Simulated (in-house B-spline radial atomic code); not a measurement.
Configurations of Mt, with energies counted from [Rn] 5f14 (6d3/2)4 (6d5/2)3 7s2. All numbers are computed (Dirac-Hartree-Fock, average of each configuration as written; Fermi nucleus of rms radius 6.01962 fm) with a radial B-spline atomic code at the basis-set limit, not measured. Energies include first-order Breit, QED and recoil terms.

Occupations are held fixed; configurations that lie above the ionisation limit could autoionise.

```csv
configuration,E - E(ref) (eV),highest orbital,its <r> (bohr)
[Rn] 5f14 (6d3/2)4 (6d5/2)3 7s1 (7p3/2)1,6.2052,7p3/2,5.214
[Rn] 5f14 (6d3/2)3 (6d5/2)3 7s2 (8f5/2)1,9.6275,8f5/2,47.89
[Rn] 5f14 (5g7/2)1 (6d5/2)6 7s2,14.647,5g7/2,27.5
[Xe] 4f14 5d10 5f14 6s2 (6p1/2)2 (6p3/2)3 (6d3/2)4 (6d5/2)3 7s2 11s1,50.012,11s1/2,42.97
[Xe] 4f14 5d10 5f14 6s2 (6p1/2)2 (6p3/2)3 (6d3/2)3 (6d5/2)4 7s2 8s1,50.672,8s1/2,8.249
[Rn] (5f5/2)6 (5f7/2)7 (6d3/2)2 (6d5/2)5 7s2 9s1,56.671,9s1/2,16.76
```

Task: Order these further configurations by energy, lowest first.
A. [Rn] 5f14 (6d3/2)4 (6d5/2)2 7s2 (8d3/2)1
B. [Rn] 5f14 (6d3/2)1 (6d5/2)5 7s2 (9p3/2)1
C. [Rn] 5f14 (6d3/2)3 (6d5/2)4 7s2
D. [Xe] 4f14 (5d3/2)4 (5d5/2)5 5f14 6s2 6p6 (6d3/2)1 (6d5/2)6 7s2 (11p3/2)1
E. [Rn] 5f14 (6d3/2)2 (6d5/2)5 7s2

Result: C (1.9124 eV), E (3.6006 eV), A (6.967 eV), B (12.857 eV), D (247.05 eV).

Task: How far above the reference does [Rn] (5f5/2)5 (5f7/2)8 (6d3/2)1 (6d5/2)6 7s2 (11p3/2)1 lie?

Result: 63.883 eV; its least bound orbital is 11p3/2 with <r> = 53.32 bohr.

Run times: 13 timed runs behind this took 1.8 to 9.2 s of wall time each (median 6.6 s), on one thread (processor not recorded).
